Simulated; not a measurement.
Question: The mean radii <r> (bohr) of the occupied orbitals of an atom or ion are listed with their occupations. Method: scalar-relativistic Kohn-Sham, LB94 model potential, spin-polarised, spherical densities, finite nucleus; Fermi nuclear charge, rms radius of each element as measured or else 0.836 A^(1/3) + 0.57 fm; computed with a radial shooting solver on a logarithmic mesh with Libxc functionals.

orbital  occ.      <r>
1s          2  0.01258
2s          2  0.05276
2p          6  0.04991
3s          2   0.1355
3p          6   0.1404
3d         10   0.1278
4s          2   0.2777
4p          6   0.2952
4d         10   0.2954

Name the element and its charge. Open shells, if any, are filled with parallel spins first.

Answer: Z = 97, berkelium, charge +51: Bk51+ in [Kr] 4d10. The 1s radius gives Z: for a bare nucleus <r> = (2 gamma + 1)/(2Z) with gamma = sqrt(1 - (Z/c)^2), 0.01244 bohr for Z = 97, and screening makes it slightly larger (0.01258 here). The occupations add up to 46, and the charge is Z minus that.

The run behind this took 0.26 s (wall time) on one thread (processor not recorded).
